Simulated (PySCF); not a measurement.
Does the structure fit the spectrum?

A compound C₈H₇N gives the data below (simulated from a calculation) and was assigned the structure `N#CC1=C[C@@H]2C=C[C@H]1C2`.

¹³C{¹H} NMR (computed): δ 155.7 (CH), 151.4 (CH), 136.1 (CH), 127.2 (C), 120.1 (C), 45.6 (C), 18.5 (CH2, 2C).

¹H NMR (600 MHz, computed): δ 7.45 (d, 1H), 6.87 (m, 1H), 6.74 (m, 1H), 1.94 (m, 2H), 1.79 (m, 2H).

[PySCF: shielding tensors at PBE0/pcSseg-1 (GIAO); GFN2-xTB structure; non-relativistic; one conformer; no solvent model; rapidly exchanging positions averaged]

δ = σ(ref) − σ, references computed at the same level: ¹H (31.72 ppm) and ¹³C (186.93 ppm) against TMS.

(1) Compare with the shifts computed for the proposed structure, pairing carbons in order of shift.

(2) Which isomer fits?

Results:

(1) Mapped SMILES: `[N:1]#[C:2][C:3]1=[CH:4][C@@H:5]2[CH:6]=[CH:7][C@H:8]1[CH2:9]2`; H(Xn) means a hydrogen on atom n.

```csv
atom,computed for proposal,given list,difference
C4,171.6,155.7,+15.9
C7,155.1,151.4,+3.7
C6,151.9,136.1,+15.8
C3,138.2,127.2,+11.0
C2,121.1,120.1,+1.0
C9,81.5,45.6,+35.9
C8,58.5,18.5,+40.0
C5,55.4,18.5,+36.9
```

The rms difference is 24.7 ppm and the largest +40.0 ppm at C8 (allylic sp3 CH). The proposal also would give 8 carbon signals, not 7. The carbon types in order of shift don't match either: CH, CH, CH, C, C, CH2, CH, CH for the proposal against CH, CH, CH, C, C, C, CH2, CH2 in the data. The proposal doesn't fit.

(2) SMILES N#CC1=CC=CC12CC2.

Carbon types of the structure: 3 × C, 3 × CH, 2 × CH2, which accounts for all hydrogens. δC 155.7, 151.4, 136.1: alkene CH; as expected for a trigonal carbon in a double bond. δC 127.2: fully substituted alkene carbon; as expected for a trigonal carbon in a double bond. δC 120.1: nitrile carbon; this is the usual window of a C≡N carbon, which has no attached hydrogen. δC 45.6, 18.5: three-membered-ring carbon.

The shifts were computed for this structure.

Shifts are as computed. Against solution values, carbons near 30 ppm lie about +3 ppm off and those near 130 ppm about +5 ppm. Of 1211 compounds with measured shifts, 218 miss one by over three times the rms of a fit or turn the order of signals round; such compounds aren't used in these exercises. No couplings were computed; multiplicities are counted from neighbouring protons, with m where these are inequivalent, close in shift, in a saturated or five-membered ring or joined by F or P, and br s for small geminal =CH2 splittings.

Of two timed runs behind this (PBE0/pcSseg-1 NMR shielding; inputs of 16 atoms), the shorter took 22 s of wall time and the longer 29 s, on one thread of Intel Xeon Platinum 8488C (where recorded). Some hosts were shared with other jobs.
